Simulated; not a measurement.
All-electron atom: Cf LV in [Kr] 4d8.

Calculated with a radial shooting solver on a logarithmic mesh with Libxc functionals: Dirac Kohn-Sham, relativistic LDA (MacDonald-Vosko exchange, VWN5 correlation), spin-unpolarised, spherical densities, finite nucleus; open shells fill j = l - 1/2 first; Fermi nuclear charge, rms radius 5.84 fm (estimated from 0.836 A^(1/3) + 0.57 fm).

Energy parts (eV):
| part | energy |
|---|---|
| total | -839306.34 |
| kinetic | 1074215.73 |
| electron-nucleus | -2074516.77 |
| Hartree | 169683.42 |
| exchange-correlation | -8688.72 |

Orbitals (lengths in bohr, moments of r in powers of bohr):
| orbital | occ. | eigenvalue (eV) | <1/r> | small-component weight |
|---|---|---|---|---|
| 1s1/2 | 2 | -136814.6 | 136.9 | 1.47e-01 |
| 2s1/2 | 2 | -28476.93 | 35.15 | 3.50e-02 |
| 2p1/2 | 2 | -27654.88 | 35.15 | 3.52e-02 |
| 2p3/2 | 4 | -22476.66 | 24.45 | 2.90e-02 |
| 3s1/2 | 2 | -9365.868 | 12.82 | 1.24e-02 |
| 3p1/2 | 2 | -8991.256 | 12.74 | 1.23e-02 |
| 3p3/2 | 4 | -7752.028 | 9.905 | 1.05e-02 |
| 3d3/2 | 4 | -7171.758 | 9.788 | 1.04e-02 |
| 3d5/2 | 6 | -6927.111 | 9.255 | 9.96e-03 |
| 4s1/2 | 2 | -4212.758 | 5.954 | 5.32e-03 |
| 4p1/2 | 2 | -4042.825 | 5.872 | 5.25e-03 |
| 4p3/2 | 4 | -3642.105 | 4.887 | 4.63e-03 |
| 4d3/2 | 4 | -3382.021 | 4.765 | 4.46e-03 |
| 4d5/2 | 4 | -3303.044 | 4.577 | 4.32e-03 |
| 5s1/2 | 0 | -2370.806 | 3.324 | 2.79e-03 |
| 5p1/2 | 0 | -2288.617 | 3.273 | 2.74e-03 |
| 5p3/2 | 0 | -2118.208 | 2.856 | 2.51e-03 |

The highest occupied level is 4d5/2 at -3303.0 eV. For comparison, the ionisation energy in NIST's Atomic Spectra Database is 3340 eV (theoretical). In exact Kohn-Sham theory the highest level is minus the ionisation energy, but local and semilocal functionals leave it too shallow, through self-interaction and a potential that decays too fast; potentials with the right tail come closer. The electron density at the nucleus is 1.007e+07 e/bohr^3. The density falls to 0.001 e/bohr^3 at r = 0.82 bohr.

Beside tabulated values, note that spin-unpolarised runs miss the spin-polarisation part of the exchange energy of open shells.

Timing: the run behind this took 0.11 s of wall time on one thread (processor not recorded).
